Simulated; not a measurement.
```yaml
crystal:
  periodic: [false, false, false]
  atoms:
    - {symbol: Ti, position_ang: [-1.279349, -2.276784, -0.082247]}
    - {symbol: Ti, position_ang: [-2.059562, 1.320176, 0.816789]}
    - {symbol: Ti, position_ang: [-0.196610, -0.234426, 1.295882]}
    - {symbol: Ti, position_ang: [0.273712, 2.226762, 2.044807]}
    - {symbol: Ti, position_ang: [1.173481, -2.043996, 0.101804]}
    - {symbol: Ti, position_ang: [2.117584, 0.606378, 0.919958]}
    - {symbol: Ti, position_ang: [0.025592, 2.094893, -0.387176]}
    - {symbol: Si, position_ang: [1.215531, 0.102265, -1.308827]}
    - {symbol: Si, position_ang: [0.001863, -1.834319, -2.220943]}
    - {symbol: Si, position_ang: [-1.272242, 0.039060, -1.180057]}
basis:
  gaussian: {orbitals: def2-TZVP, initial_orbitals: start.molden}
magnetization: {spin_polarized: true, initial_magnetization: 6}
hamiltonian: {xc: pbe0, dispersion: d4}
scf: {omitted_lower_state_checks: [starts]}
output: {forces: true, orbitals: {seedname: orbitals}}
```

The file start.molden holds the orbitals of an earlier run on this structure, at another level or in another basis.

```sh
$ dft run in.yaml --threads 4 --pin off --events-out ev --progress --plain --max-ram 6963MiB
```

Task: Does this run fit into the memory that it is given?

Result: No. It has 426 basis functions, and the program plans for 10 GiB where 7 GiB are given.

The PBE0-D4/def2-TZVP single point behind this (10 atoms in its input) lasted 11 s of wall time on 4 threads of Arm Neoverse V2. The host was shared with other jobs. The program was a development build.
